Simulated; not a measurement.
A set of 12 reactions (substitution), with CCSD(T)/CBS values in kJ/mol:

```json
{"reaction": "`CCSS` + `[OH][GaH2]` → `CC[O][GaH2]` + `SS`", "ΔE": "62.3"}
{"reaction": "`O=COC(F)[SiH3]` + H₂Te → `FC([SiH3])[TeH]` + `O=CO`", "ΔE": "-34.0"}
{"reaction": "`O=COC(F)[SiH3]` + H–F → `FC(F)[SiH3]` + `O=CO`", "ΔE": "5.5"}
{"reaction": "`CC(C)I` + `[NH2][In]([Cl])[Cl]` → `CC(C)[NH][In]([Cl])[Cl]` + HI", "ΔE": "29.7"}
{"reaction": "`C[O][Y]([CH3])[F]` + `C/N=C\\N` → `C/N=C/NC` + `[CH3][Y]([OH])[F]`", "ΔE": "-37.9"}
{"reaction": "`OC1(F)C=C1` + H–F → `FC1(F)C=C1` + H₂O", "ΔE": "2.7"}
{"reaction": "`C=C[Si](F)(F)[SiH3]` + `O[Si](F)(F)F` → `C=CO[Si](F)(F)F` + `F[SiH](F)[SiH3]`", "ΔE": "85.3"}
{"reaction": "`BC#CC` + `[OH][AlH2]` → `BC#C[O][AlH2]` + CH₄", "ΔE": "49.1"}
{"reaction": "`BC[SiH](O)F` + H₂S → `O[SiH](F)CS` + BH₃", "ΔE": "84.5"}
{"reaction": "`BCBCC` + `CS[SiH](O)F` → `CO[SiH](F)SC` + `BCBC`", "ΔE": "47.3"}
{"reaction": "`CC(C)(C)C#N` + `[SH][GeH2][Cl]` → `C[S][GeH2][Cl]` + `CC(C)C#N`", "ΔE": "16.9"}
{"reaction": "`N/C(Cl)=C\\O` + H–F → `N/C(F)=C\\O` + HCl", "ΔE": "24.1"}
```

Calculated with an electronic-structure code (gas phase, PBE0-D4/def2-TZVP geometries, no zero-point term in ΔE). CBS: MP2 limit from def2 TZ/QZ plus the TZ coupled-cluster correction, frozen cores. This one scheme is used for every species. Double bonds are as drawn, so ΔE can hold a change between cis and trans. DFT in def2-TZVPP. B3LYP here is the variant with VWN-RPA as its local correlation; programs differ in this. def2 core potentials past Kr. For Ga, Ge, I, In, Te, Y outer-core shells are correlated without core-valence functions, which leaves a few kJ/mol of doubt a bond. Scalar relativity is left out up to krypton. One conformer a species, not always the lowest.

(1) Give the mean, mean absolute and largest difference (level minus CCSD(T)/CBS, kJ/mol) for: r2SCAN-D4, B3LYP-D4, ωB97M-V, B2PLYP, PBE, r2SCAN, PBE0, HF/def2-TZVPP, CCSD/def2-TZVPP, CCSD(T)/def2-TZVPP, HF/def2-QZVPP, SCS-MP2/def2-QZVPP, MP2/CBS(def2), CCSD/CBS(def2). (Best estimate.)

The largest T1 diagnostic in the set is 0.016, for `O=CO` (customary mark 0.02).

CCSD(T)/CBS is a level of theory with its own doubt, and the functionals carry their triple-zeta basis error, so these figures describe this set and don't rank the functionals.

Results:

(1) The calculation gave: 
```csv
level,mean,mean absolute,largest
r2SCAN-D4,-3.7,6.6,-13.5
B3LYP-D4,-5.6,7.4,-13.9
ωB97M-V,-3.2,5.5,-12.4
B2PLYP,-3.1,5.5,-11.6
PBE,-4.7,7.2,-18.1
r2SCAN,-3.7,6.8,-15.0
PBE0,-3.4,5.9,-14.8
HF/def2-TZVPP,-6.2,12.2,28.8
CCSD/def2-TZVPP,-1.5,4.9,12.5
CCSD(T)/def2-TZVPP,-0.9,3.8,9.7
HF/def2-QZVPP,-6.3,12.2,28.1
SCS-MP2/def2-QZVPP,0.2,1.5,3.9
MP2/CBS(def2),3.1,5.7,13.2
CCSD/CBS(def2),-0.6,1.4,-3.8
```

Wall-clock times of runs on species here (2 to 15 atoms): PBE0-D4/def2-TZVPP single point (44 runs), 0.15 to 11 s each on 2 to 4 threads, plus one NVIDIA H100 GPU for 4 of the runs; CCSD(T)/def2-QZVPP single point (12 runs), 0.75 s to 8 min each on 2 threads, plus one NVIDIA H100 GPU for one of the runs; MP2/def2-QZVPP single point (32 runs), 4.8 to 35 s each on 2 to 4 threads, plus one NVIDIA H100 GPU for 5 of the runs; PBE0-D4/def2-TZVP vibrational analysis (37 runs), 0.8 s to 5.7 min each on 2 to 4 threads, plus one NVIDIA H100 GPU for 2 of the runs. They ran on various AMD EPYC, Arm Neoverse and Intel Xeon processors (where recorded). Some hosts and some GPUs were shared, so the times are rough. The program was a development build.
